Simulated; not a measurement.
**Cost against result**

Saddle point of C2H10OSi, closed shell (CH₆Si ([CH3][SiH3]) + CH₄O ([CH3][OH]) → CH₆OSi ([CH3][O][SiH3]) + CH₄; bonds formed: Si1–O7, C2–H6; bonds broken: Si1–C2, H6–O7), PBE0-D4/def2-TZVP structure:

Si1  (-0.895, 0.549, 0.625)
C2  (-0.248, -1.554, 0.875)
H3  (-1.049, 1.939, 0.042)
H4  (-2.170, -0.057, 0.136)
H5  (-0.864, 0.813, 2.084)
H6  (0.623, -0.552, 0.134)
O7  (0.789, 0.502, -0.140)
C8  (1.105, 0.952, -1.452)
H9  (-0.673, -2.194, 0.097)
H10  (-0.889, -1.635, 1.755)
H11  (0.715, -1.986, 1.186)
H12  (0.702, 0.269, -2.204)
H13  (0.666, 1.941, -1.588)
H14  (2.188, 1.014, -1.550)
(Å)

Barriers are electronic and count from the start structure reached by relaxing down the imaginary mode.

Basis: as named in each row; cores frozen in the correlated methods. B3LYP uses VWN-RPA correlation. Extrapolation: Hartree–Fock as exp(−7.88 √X), correlation as X^−2.97.

Times are rough, for one single point on 8 threads of a shared host (Arm Neoverse V2).

The estimate by CCSD(T) at an estimated basis limit (MP2 extrapolated from triple and quadruple zeta, plus CCSD(T) − MP2 in triple zeta) is 2.021 eV.

```csv
method,basis,time (s),barrier (eV),method less estimate
HF,STO-3G,under 1,3.524,1.503
PBE-D4,STO-3G,under 1,1.582,-0.439
SPW92,def2-SVP,under 1,1.327,-0.694
B3LYP-D4,6-31G,under 1,2.092,0.072
PBE-D4,def2-SVP,under 1,1.716,-0.304
PBE0-D4,def2-SVP,under 1,1.904,-0.117
SPW92,def2-TZVPP,under 1,1.364,-0.656
PBE-D4,def2-TZVPP,1,1.734,-0.286
BLYP-D4,def2-TZVPP,1,1.896,-0.125
B3LYP-D4,def2-TZVPP,2,2.010,-0.011
BHLYP-D4,def2-TZVPP,2,2.198,0.177
PBE0-D4,def2-TZVPP,2,1.894,-0.127
CAM-B3LYP-D4,def2-TZVPP,2,2.030,0.009
wB97M-V,def2-SVP,2,1.953,-0.067
r2SCAN-D4,def2-TZVPP,3,1.837,-0.183
r2SCAN0-D4,def2-TZVPP,3,1.945,-0.076
CCSD(T),def2-SVP,3,2.227,0.207
B2PLYP,def2-TZVPP,3,2.049,0.029
PBE-QIDH,def2-TZVPP,3,1.978,-0.043
RPA on PBE,def2-TZVPP,4,2.046,0.026
wB97X-V,def2-TZVPP,4,2.037,0.016
wB97M-V,def2-TZVPP,5,1.971,-0.050
B97M-V,def2-TZVPP,6,2.020,-0.001
MP2,def2-QZVPP,17,1.928,-0.093
CCSD(T),def2-TZVPP,100,2.039,0.018
```

All methods are single points on the PBE0-D4 structures.

No T1 diagnostic of these runs exceeds 0.012.

Labels in which every atom is bracketed show which atoms are joined, not bond orders.
